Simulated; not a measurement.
The protactinium ion Pa0.25+, configuration [Rn] 5f2 6d0.75 7s2 (fractional occupations, a model configuration). Method: Dirac Kohn-Sham, PBEsol, spin-unpolarised, spherical densities, point nucleus; open shells are shared between the two j in proportion to 2j + 1; computed with a radial shooting solver on a logarithmic mesh with Libxc functionals.

Unscreened Slater integrals over Kohn-Sham orbitals (eV). Large and small components are both included.

| integral | value |
|---|---|
| F0(5f7/2,5f7/2) | 15.432 |
| F2(5f7/2,5f7/2) | 7.3844 |
| F4(5f7/2,5f7/2) | 4.7221 |
| F6(5f7/2,5f7/2) | 3.4310 |
| F0(5f7/2,6d5/2) | 9.3160 |
| F2(5f7/2,6d5/2) | 3.1913 |
| F4(5f7/2,6d5/2) | 1.7561 |
| G1(5f7/2,6d5/2) | 2.3710 |
| G3(5f7/2,6d5/2) | 1.6234 |
| G5(5f7/2,6d5/2) | 1.1819 |
| F0(5f7/2,6d3/2) | 9.7468 |
| F2(5f7/2,6d3/2) | 3.4868 |
| G3(5f7/2,6d3/2) | 1.8407 |
| G5(5f7/2,6d3/2) | 1.3374 |
| F0(5f7/2,5f5/2) | 15.698 |
| F2(5f7/2,5f5/2) | 7.5295 |
| F4(5f7/2,5f5/2) | 4.8201 |
| G2(5f7/2,5f5/2) | 7.5223 |
| G4(5f7/2,5f5/2) | 4.8165 |
| G6(5f7/2,5f5/2) | 3.5016 |
| F0(6d5/2,6d5/2) | 7.5313 |
| F2(6d5/2,6d5/2) | 3.8605 |
| F4(6d5/2,6d5/2) | 2.5222 |
| F0(6d5/2,6d3/2) | 7.7378 |
| F2(6d5/2,6d3/2) | 3.9647 |
| G2(6d5/2,6d3/2) | 3.9561 |
| G4(6d5/2,6d3/2) | 2.5880 |
| F0(6d5/2,5f5/2) | 9.3765 |
| F2(6d5/2,5f5/2) | 3.1290 |
| F4(6d5/2,5f5/2) | 1.7011 |
| G1(6d5/2,5f5/2) | 2.2076 |
| G3(6d5/2,5f5/2) | 1.5341 |
| G5(6d5/2,5f5/2) | 1.1227 |
| F0(6d3/2,6d3/2) | 7.9637 |
| F2(6d3/2,6d3/2) | 4.0952 |
| F0(6d3/2,5f5/2) | 9.8156 |
| F2(6d3/2,5f5/2) | 3.4271 |
| G1(6d3/2,5f5/2) | 2.5387 |
| G3(6d3/2,5f5/2) | 1.7487 |
| F0(5f5/2,5f5/2) | 15.975 |
| F2(5f5/2,5f5/2) | 7.6868 |
| F4(5f5/2,5f5/2) | 4.9274 |

Time and hardware: the calculation behind this took 0.32 s on one thread (processor not recorded).
